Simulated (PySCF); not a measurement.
## FmH: from constants to spectrum

UHF-SCS-MP2 constants of FmH, quartet, about 12.0 electrons in the 5f shell (Mulliken), real f orbitals that mix terms (PySCF, spin-free X2C with a Gaussian nucleus, basis sets Fm cc-pVDZ-X2C, H cc-pVDZ-DK; masses 257.0951 and 1.0078 u):

* ωe: 1244.2 cm⁻¹
* ωexe: 19.8 cm⁻¹
* Be: 3.9135 cm⁻¹
* αe: 0.0904 cm⁻¹
* D (centrifugal): 0.000155 cm⁻¹

Give the vibrational terms G(v) and spacings up to v = 6.

G(v) = ωe(v+½) − ωexe(v+½)².

```tsv
v	G(v) (cm⁻¹)	G(v) − G(v−1)	Bv (cm⁻¹)
0	617		3.868
1	1822	1205	3.778
2	2987	1165	3.688
3	4112	1125	3.597
4	5198	1086	3.507
5	6244	1046	3.416
6	7251	1007	3.326
```

Correlated steps freeze 34 core orbitals. These are scalar-relativistic numbers at best; spin–orbit coupling would shift them, the dissociation energy most. The state is the lowest single determinant that the PBE0 search found; with open d or f shells the true ground state can be another one.
